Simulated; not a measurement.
# One elementary step

Start structure (C2H10SSi, singlet), relaxed at PBE0-D4/def2-TZVP:

```
14
angstrom
Si -0.4449 -0.5844 -0.8488
C 0.8091 -1.6399 0.0506
H -0.8566 -1.2537 -2.1162
H -1.6785 -0.4578 -0.0134
C 0.2291 1.1201 -1.2200
H -0.7403 2.3365 2.4097
S -0.3890 1.1235 2.8622
H 1.1128 -1.1605 0.9845
H 1.7030 -1.7830 -0.5618
H 0.4016 -2.6253 0.2869
H -0.5164 1.7416 -1.7213
H 1.1062 1.0562 -1.8691
H 0.5284 1.6187 -0.2948
H -1.2645 0.5080 2.0512
```

The step: C₂H₈Si (C[SiH2]C) + H₂S → CH₆SSi ([CH3][SiH2][SH]) + CH₄; bonds formed: Si1–S7, C2–H6; bonds broken: Si1–C2, H6–S7. Basis: def2-TZVPP and def2-QZVPP; cores frozen in the correlated methods. Extrapolation: Hartree–Fock as exp(−7.88 √X), correlation as X^−2.97. Energies below are by CCSD(T) at an estimated basis limit (MP2 extrapolated from triple and quadruple zeta, plus CCSD(T) − MP2 in triple zeta).

**Question.** What are the electronic barrier and the energy of the step, from the start structure to the end structure? (To be estimated.)

**Answer.** The calculation gives: Barrier 2.386 eV; step energy -0.658 eV (downhill); reverse barrier, their difference, 3.044 eV. Barrier and step energy count from the start structure, the reverse barrier from the end structure.

The saddle point: One imaginary mode of 896i cm⁻¹.
```csv
pair,start (Å),saddle (Å),end (Å)
Si1–S7,4.09,2.60,2.15
C2–H6,4.88,1.29,1.09
Si1–C2,1.87,2.16,4.03
H6–S7,1.34,1.81,3.19
```

Zero-point energy (harmonic, PBE0-D4): ZPE is 2.894 eV at the start and 2.885 eV at the saddle, so the barrier goes from 2.386 to 2.377 eV.

The T1 diagnostic stays at or below 0.011.

Labels in which every atom is bracketed show which atoms are joined, not bond orders.

For scale, one of the runs: CCSD(T)/def2-TZVPP, 286 basis functions, launched by `dft run in.yaml --threads 8 --pin off --events-out ev --progress --plain --max-ram 19148MiB`. The run took 91 s on 8 CPU threads of an Arm Neoverse V2 (shared host), with 8.3 GiB of host memory at its peak.
